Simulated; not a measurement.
Stepwise reaction of `N#[C][GeH]([Cl])[Cl]` with hydrogen fluoride, as a gas-phase model of exchange steps in deposition or etching. ΔE in kJ/mol.

Calculated with an electronic-structure code (gas phase, PBE0-D4/def2-TZVP geometries, no zero-point term in ΔE). CCSD(T)/CBS adds triple-zeta CCSD(T) − MP2 to the extrapolated MP2 energy (def2 sets, frozen cores). This one scheme is used for every species. DFT in def2-TZVPP. B3LYP here is the variant with VWN-RPA as its local correlation; programs differ in this. For Ge outer-core shells are correlated without core-valence functions, which leaves a few kJ/mol of doubt a bond. Scalar relativity is left out up to krypton.

```tsv
step	reaction	PBE-D4	B3LYP-D4	ωB97M-V	CCSD(T)/CBS
2	`N#[C][GeH]([F])[Cl]` + H–F → `N#[C][GeH]([F])[F]` + HCl	12.2	7.8	7.7	12.2
```

(1) Give the row of step 1, `N#[C][GeH]([Cl])[Cl]` + H–F → `N#[C][GeH]([F])[Cl]` + HCl. (Best estimate.)

(2) By hand: ΔE of the 2 steps together at CCSD(T)/CBS.

## Answers

(1) The calculation gave: 
```csv
step,reaction,PBE-D4,B3LYP-D4,ωB97M-V,CCSD(T)/CBS
1,`N#[C][GeH]([Cl])[Cl]` + H–F → `N#[C][GeH]([F])[Cl]` + HCl,13.5,9.6,9.3,14.5
```

(2) (14.5) + (12.2) = 26.7 kJ/mol, or 13.3 kJ/mol a step.

In ΔE the steps differ by no more than 2.3 kJ/mol. All are uphill at CCSD(T)/CBS. PBE-D4 differs from CCSD(T)/CBS by -1.0 to 0.0 kJ/mol a step. Only this route is followed, and other bonds may react first. Isolated molecules leave out the surface, adducts and barriers. Largest T1 diagnostic: 0.013.

Wall times of runs on species here (2 to 6 atoms): PBE-D4/def2-TZVPP single point (5 runs), 0.2 to 4.8 s each; B3LYP-D4/def2-TZVPP single point (5 runs), 0.25 to 9.1 s each; PBE0-D4/def2-TZVP relaxation (5 runs), 0.65 to 54 s each; PBE0-D4/def2-TZVP vibrational analysis (4 runs), 1.2 to 75 s each. They ran on 2 to 4 threads of AMD EPYC 9R45 or Arm Neoverse V1 (where recorded). Some hosts were shared with other jobs. The program was a development build.
